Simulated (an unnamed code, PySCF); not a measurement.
C₆H₁₁O (SMILES CCCCC[C]=O), doublet, geometry from GFN2-xTB, with bond 14-3 at 1.8 times its length. Base run: CASSCF(5,4)/STO-3G run with PySCF.

Input for PySCF:
```python
from pyscf import gto, scf, mcscf
import numpy

mol = gto.M(
    atom='''
C     3.13627133    0.77501046   -0.36299063
C     2.18847352   -0.36695553   -0.01800686
C     0.73508777   -0.00439601   -0.31105067
C    -0.22359089   -1.14251605    0.03050329
C    -1.67520748   -0.73518068   -0.22103910
C    -2.09681766    0.41476973    0.62059179
O    -3.01053188    1.17400194    0.53888454
H     2.88939407    1.66241441    0.21549608
H     4.16501408    0.49813454   -0.14515797
H     3.06457333    1.02514186   -1.41927401
H     2.46269229   -1.25355129   -0.59473251
H     2.29102487   -0.61612466    1.04045009
H     0.63353424    0.25168974   -1.36860314
H     0.22831194    1.58188218    0.73724726
H    -0.10232643   -1.41530270    1.08042649
H     0.01493422   -2.01987092   -0.57441032
H    -1.82436153   -0.48684134   -1.27891762
H    -2.34906946   -1.55896652    0.03426251
''',
    basis='sto-3g',
    spin=1,
    verbose=4,
)

mf = scf.ROHF(mol)
mf.kernel()
mc = mcscf.CASSCF(mf, 4, 5)
mc.fix_spin_(ss=0.75)
mc.kernel()
occ = numpy.linalg.eigvalsh(mc.fcisolver.make_rdm1(mc.ci, mc.ncas, mc.nelecas))[::-1]
ss = mc.fcisolver.spin_square(mc.ci, mc.ncas, mc.nelecas)[0]
print('natural occupations', occ.round(4), ' <S^2>', round(ss, 4))
```

Programs used: unnamed code, PySCF; a row that names a program was run with it.

Each row names what was changed in the base input (with any setting that the change needs).

```csv
change,ΔE vs base (kcal/mol),natural occupations,<S^2> of the state
base,0.000,2.00 1.72 1.00 0.28,0.75
state_average = 2 states,0.200,-,-
"active space = 5 electrons, 7 orbitals",___,___,0.75
orbitals = fixed (CASCI); correction = SC-NEVPT2,-226.7,2.00 1.76 1.00 0.24,0.75
conv_tol = 1e-5,0.106,2.00 1.72 1.00 0.28,0.75
"active space = 9 electrons, 7 orbitals",___,___,0.75
"code = unnamed; correction = SC-NEVPT2, all electrons",-225.7,-,-
"active space = 7 electrons, 9 orbitals",-47.37,1.98 1.91 1.72 1.00 0.28 0.09 0.02 0.00 0.00,0.75
code = unnamed,0.021,-,-
solver = newton,0.000,2.00 1.72 1.00 0.28,0.75
orbitals = fixed (CASCI),___,2.00 1.76 1.00 0.24,0.75
```

What belongs in the gaps?


- active space = 5 electrons, 7 orbitals, ΔE vs base (kcal/mol): -27.57
- active space = 5 electrons, 7 orbitals, natural occupations: 1.90 1.72 1.00 0.28 0.10 0.00 0.00
- active space = 9 electrons, 7 orbitals, ΔE vs base (kcal/mol): -43.02
- active space = 9 electrons, 7 orbitals, natural occupations: 2.00 1.97 1.90 1.72 1.03 0.28 0.10
- orbitals = fixed (CASCI), ΔE vs base (kcal/mol): 9.76

Active orbitals are taken around the Fermi level unless the row says otherwise; CASSCF can end in different local minima, and two programs can end on different orbitals. State-averaged rows give the lowest state.

Open shells are given as the SCF converged; they aren't shown to be the lowest states, and a large step between rows can be another state.
